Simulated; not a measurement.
Question: All-electron atom: Cm+ in [Xe] 4f14 5d10 5f8 6s1 6p6 7s2 (not the ground configuration). Method: scalar-relativistic Kohn-Sham, LDA (Slater exchange, Perdew-Zunger correlation), spin-unpolarised, spherical densities, finite nucleus; Fermi nuclear charge, rms radius 5.8153 fm; computed with a radial shooting solver on a logarithmic mesh with Libxc functionals. Some entries of the table are withheld. Estimate them.

orbital,occ.,eigenvalue (eV),<r> (bohr),<1/r> (bohr^-1)
1s,2,-128616.7,0.01281,132.5
2s,2,-24460.56,0.05374,31.27
2p,6,-20028.89,0.05066,25.51
3s,2,-6268.306,0.1388,11.48
3p,6,-5050.146,(1),9.876
3d,10,-4057.147,0.1312,9.117
4s,2,-1643.631,0.2991,5.028
4p,6,-1246.158,(2),4.374
4d,10,-868.8497,0.3353,3.951
4f,14,-477.4058,0.3276,3.613
5s,2,-380.3331,0.6132,2.306
5p,6,-254.3119,0.6926,1.976
5d,10,-128.1006,(3),1.650
6s,1,(4),1.345,0.9839
6p,6,-33.9527,1.674,0.7724
5f,8,(5),1.231,1.086
7s,2,-10.7985,3.444,0.3635
6d,0,-9.0362,2.721,0.4679
7p,0,-6.0081,4.616,0.2686
6f,0,-1.1124,10.94,0.1126

Answer: 
(1) 3p <r> (bohr): 0.1439
(2) 4p <r> (bohr): 0.3240
(3) 5d <r> (bohr): 0.8058
(4) 6s eigenvalue (eV): -63.9288
(5) 5f eigenvalue (eV): -14.4295

The calculation behind this took 0.25 s (wall time) on one thread (processor not recorded).
